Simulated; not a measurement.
Values are calculated unless marked as measured or tabulated.
All-electron atom: Pa in [Rn] 5f2 7s2 7p1 (not the ground configuration). Level of theory: scalar-relativistic Kohn-Sham, r2SCAN, spin-polarised, spherical densities, finite nucleus; open shells are filled with parallel spins first (spin-orbit coupling, left out, can overturn this in heavy ions); meta-GGA in the generalised Kohn-Sham scheme; Fermi nuclear charge, rms radius 5.6995 fm (a radial shooting solver on a logarithmic mesh with Libxc functionals).

Unscreened Slater integrals over Kohn-Sham orbitals (eV). They are taken over the spin-up orbitals.

\begin{tabular}{lr}
integral & value \\ \hline
F0(7p,7p) & 4.5030 \\
F2(7p,7p) & 2.4811 \\
F0(7p,5f) & 5.7422 \\
F2(7p,5f) & 1.0214 \\
G2(7p,5f) & 0.27472 \\
G4(7p,5f) & 0.24048 \\
F0(7p,7s) & 5.0445 \\
G1(7p,7s) & 2.9146 \\
F0(7p,6p) & 5.6768 \\
F2(7p,6p) & 1.2292 \\
G0(7p,6p) & 0.19858 \\
G2(7p,6p) & 0.27164 \\
F0(5f,5f) & 16.193 \\
F2(5f,5f) & 7.8544 \\
F4(5f,5f) & 5.0492 \\
F6(5f,5f) & 3.6769 \\
F0(5f,7s) & 7.5157 \\
G3(5f,7s) & 0.56850 \\
F0(5f,6p) & 14.279 \\
F2(5f,6p) & 6.7054 \\
G2(5f,6p) & 5.0042 \\
G4(5f,6p) & 3.6005 \\
F0(7s,7s) & 5.9941 \\
F0(7s,6p) & 7.3923 \\
G1(7s,6p) & 0.64921 \\
F0(6p,6p) & 13.304 \\
F2(6p,6p) & 7.2765 \\
\end{tabular}

Derived for the open shells (J is the average intra-shell exchange parameter used in DFT+U). 5f: F4/F2 = 0.643, F6/F2 = 0.468, J = (286 F2 + 195 F4 + 250 F6)/6435 = 0.6449 eV. 7p: J = F2/5 = 0.4962 eV.

The run behind this took 0.32 s on one thread (processor not recorded).
